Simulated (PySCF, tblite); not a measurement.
Isomers of [C7H16OP]+ (charge +1). Computed with GFN2-xTB (tblite): harmonic, unscaled wavenumbers at the GFN2-xTB geometry, gas phase. This tight-binding method is rough: wavenumbers can miss measured ones by several per cent, in bad cases by 10 to 20. Modes of hydrogen on phosphorus can be 10 to 20 % off. One conformer each.

Electronic energies: PBE0/pcSseg-1 single points on the GFN2-xTB geometries (PySCF, gas phase).

| SMILES | electronic energy, lowest = 0 (kJ/mol) |
| --- | --- |
| C=CC[P@H+](C)CCCO | 51.2 |
| CCC[PH+]1CCOCC1 | 0.0 |
| CO[C@@H]1CC[C@H](C)[P@@H+]1C | 8.6 |
| C/C=C/[P@@H+](C)CCCO | 30.0 |
| C/C=C/[P@@H+](C)CCOC | 68.9 |
| CC(C)[PH+]1CCOCC1 | 15.8 |

How do GFN2-xTB zero-point energies change the relative energies?

```
                      SMILES  ZPE (kJ/mol)  of it from modes above 1550 cm⁻¹  electronic (kJ/mol)  with ZPE, lowest = 0 (kJ/mol)  lowest mode (cm⁻¹)  rings
             CCC[PH+]1CCOCC1         568.1                             280.4                  0.0                            0.0                  61      1
CO[C@@H]1CC[C@H](C)[P@@H+]1C         564.6                             282.6                  8.6                            5.0                  31      1
           CC(C)[PH+]1CCOCC1         567.7                             282.7                 15.8                           15.4                  31      1
        C/C=C/[P@@H+](C)CCCO         559.3                             297.1                 30.0                           21.2                  54      0
           C=CC[P@H+](C)CCCO         559.2                             297.7                 51.2                           42.2                  41      0
        C/C=C/[P@@H+](C)CCOC         556.0                             293.2                 68.9                           56.8                  52      0
```

The zero-point energies span 12.1 kJ/mol, from `C/C=C/[P@@H+](C)CCOC` to `CCC[PH+]1CCOCC1`. The order is unchanged.

And how do the electronic energies of GFN2-xTB itself compare?

`CCC[PH+]1CCOCC1` 7.0; `CO[C@@H]1CC[C@H](C)[P@@H+]1C` 0.0; `CC(C)[PH+]1CCOCC1` 2.6; `C/C=C/[P@@H+](C)CCCO` 44.8; `C=CC[P@H+](C)CCCO` 74.5; `C/C=C/[P@@H+](C)CCOC` 66.2 kJ/mol, lowest = 0. Against the energies above, taken from the same isomer `CCC[PH+]1CCOCC1`, the largest difference is 20.2 kJ/mol.

What do entropy and thermal enthalpy add at 298.15 K and 1 bar (rigid rotor, harmonic oscillator, one conformer each)?

```json
{"SMILES": "CCC[PH+]1CCOCC1", "point group": "C1", "symmetry number": "1", "S (J/(mol K))": "423.6", "H − H(0) (kJ/mol)": "30.84", "ZPE + H − H(0) − TS (kJ/mol)": "472.7"}
{"SMILES": "CO[C@@H]1CC[C@H](C)[P@@H+]1C", "point group": "C1", "symmetry number": "1", "S (J/(mol K))": "439.0", "H − H(0) (kJ/mol)": "33.02", "ZPE + H − H(0) − TS (kJ/mol)": "466.7"}
{"SMILES": "C/C=C/[P@@H+](C)CCCO", "point group": "C1", "symmetry number": "1", "S (J/(mol K))": "459.9", "H − H(0) (kJ/mol)": "35.71", "ZPE + H − H(0) − TS (kJ/mol)": "457.9"}
{"SMILES": "C=CC[P@H+](C)CCCO", "point group": "C1", "symmetry number": "1", "S (J/(mol K))": "460.4", "H − H(0) (kJ/mol)": "35.14", "ZPE + H − H(0) − TS (kJ/mol)": "457.0"}
{"SMILES": "C/C=C/[P@@H+](C)CCOC", "point group": "C1", "symmetry number": "1", "S (J/(mol K))": "471.1", "H − H(0) (kJ/mol)": "36.93", "ZPE + H − H(0) − TS (kJ/mol)": "452.5"}
```

Not tabulated: `CC(C)[PH+]1CCOCC1` (point group not settled).

Wall time of the runs with 25 atoms in the input, where recorded: PBE0/pcSseg-1 NMR shielding in PySCF (6 runs), 54 s to 3.2 min each. They ran on one thread of various Arm Neoverse and Intel Xeon processors (where recorded). The times give a sense of scale. Some hosts were shared with other jobs.
